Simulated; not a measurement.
AgCl, triplet, at a GFN2-xTB geometry (such geometries of metal compounds can be far from the true shape) (an excited state: the ground state of AgCl is a closed-shell singlet) (core potentials on Ag).

The program was given this input:
Input:
```yaml
crystal:
  periodic: [false, false, false]
  atoms:
    - {symbol: Ag, position_ang: [-0.00000000, -0.00000000, -0.65923567]}
    - {symbol: Cl, position_ang: [0.00000000, 0.00000000, 1.82259273]}
basis:
  gaussian:
    orbitals: def2-SVPD
hamiltonian:
  xc: {name: BHLYP}
magnetization: {spin_polarized: true, initial_magnetization: 2}
```

Task: What total energy does the program with BHLYP/def2-SVPD give?

Result: -606.8387 Eh

Task: What is the computed number of basis functions (BHLYP/def2-SVPD)?

Result: 61

Task: Estimate the <S^2> that BHLYP/def2-SVPD returns for this input.

Result: 2.008

Task: Roughly what does it cost on one core?

Result: about 12 core-seconds (a rough figure).
